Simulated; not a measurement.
Saddle point of CH10AsNSi, singlet (CH₇NSi ([CH3][SiH2][NH2]) + AsH₃ → SiAsNH₆ ([NH2][SiH2][AsH2]) + CH₄; bonds formed: Si1–As7, C2–H6; bonds broken: Si1–C2, H6–As7), PBE0-D4/def2-TZVP structure:

```
14
angstrom
Si -0.0678 0.3122 -0.6592
C 0.1482 -1.2973 0.6662
H 1.3940 0.5997 -0.6228
H -1.5400 0.3631 -0.4348
N -0.1566 0.0678 -2.3522
H 0.0635 0.0290 1.0344
As -0.0712 1.9746 1.3783
H 1.1042 -1.4627 1.1647
H 0.1381 -1.9401 -0.2254
H -0.6927 -1.6073 1.2881
H -1.0230 -0.0651 -2.8487
H 0.6497 0.0686 -2.9557
H 1.1387 1.5684 2.2122
H -1.0852 1.3894 2.3549
```

Energies are electronic, without zero-point energy. Barriers and step energies count from the start structure reached by relaxing down the imaginary mode; all methods use the PBE0-D4 structures, on which another method's saddle can fall below an end. Basis: def2-TZVPP, with def2-QZVPP for the basis limit; cores frozen in the correlated methods. Filled d shells of the heavier atoms are correlated. The def2 sets are not built for correlating such inner shells, so the correlated values are less sure here. B3LYP uses VWN-RPA correlation. Extrapolation: Hartree–Fock as exp(−7.88 √X), correlation as X^−2.97.

```json
{"method": "SPW92", "barrier (kcal/mol)": "?", "step energy (kcal/mol)": "-7.70"}
{"method": "PBE-D4", "barrier (kcal/mol)": "48.20", "step energy (kcal/mol)": "-9.29"}
{"method": "BLYP-D4", "barrier (kcal/mol)": "55.92", "step energy (kcal/mol)": "-8.33"}
{"method": "r2SCAN-D4", "barrier (kcal/mol)": "53.02", "step energy (kcal/mol)": "-8.58"}
{"method": "B97M-V", "barrier (kcal/mol)": "58.53", "step energy (kcal/mol)": "-7.08"}
{"method": "PBE0-D4", "barrier (kcal/mol)": "53.73", "step energy (kcal/mol)": "-8.88"}
{"method": "B3LYP-D4", "barrier (kcal/mol)": "59.96", "step energy (kcal/mol)": "-8.07"}
{"method": "r2SCAN0-D4", "barrier (kcal/mol)": "56.64", "step energy (kcal/mol)": "-8.40"}
{"method": "BHLYP-D4", "barrier (kcal/mol)": "66.82", "step energy (kcal/mol)": "-7.73"}
{"method": "CAM-B3LYP-D4", "barrier (kcal/mol)": "63.72", "step energy (kcal/mol)": "-6.86"}
{"method": "wB97X-V", "barrier (kcal/mol)": "62.72", "step energy (kcal/mol)": "-7.26"}
{"method": "wB97M-V", "barrier (kcal/mol)": "?", "step energy (kcal/mol)": "-6.93"}
{"method": "B2PLYP", "barrier (kcal/mol)": "62.00", "step energy (kcal/mol)": "-7.89"}
{"method": "PBE-QIDH", "barrier (kcal/mol)": "58.27", "step energy (kcal/mol)": "-8.34"}
{"method": "RPA on PBE", "barrier (kcal/mol)": "?", "step energy (kcal/mol)": "-6.76"}
{"method": "HF", "barrier (kcal/mol)": "85.49", "step energy (kcal/mol)": "-6.78"}
{"method": "MP2", "barrier (kcal/mol)": "58.52", "step energy (kcal/mol)": "-8.07"}
{"method": "CCSD", "barrier (kcal/mol)": "66.17", "step energy (kcal/mol)": "-7.11"}
{"method": "CCSD(T)", "barrier (kcal/mol)": "62.06", "step energy (kcal/mol)": "-7.40"}
```

Task: Fill in the withheld barriers. (To be estimated.)

Result: Computed: SPW92 40.68; wB97M-V 60.62; RPA on PBE 62.84 kcal/mol. Each is the energy of the saddle less that of the start structure, by the same method.

For comparison, the barrier by CCSD(T) at an estimated basis limit (MP2 extrapolated from triple and quadruple zeta, plus CCSD(T) − MP2 in triple zeta) is 60.58 kcal/mol.

The T1 diagnostic stays at or below 0.012.

Labels in which every atom is bracketed show which atoms are joined, not bond orders.

For scale, one of the runs: CCSD(T)/def2-TZVPP, 292 basis functions, launched by `dft run in.yaml --threads 8 --pin off --events-out ev --progress --plain --max-ram 19148MiB`. Time: 4.4 min of wall clock on 8 CPU threads of an Arm Neoverse V1; the host was shared. Peak host memory: 8.8 GiB.
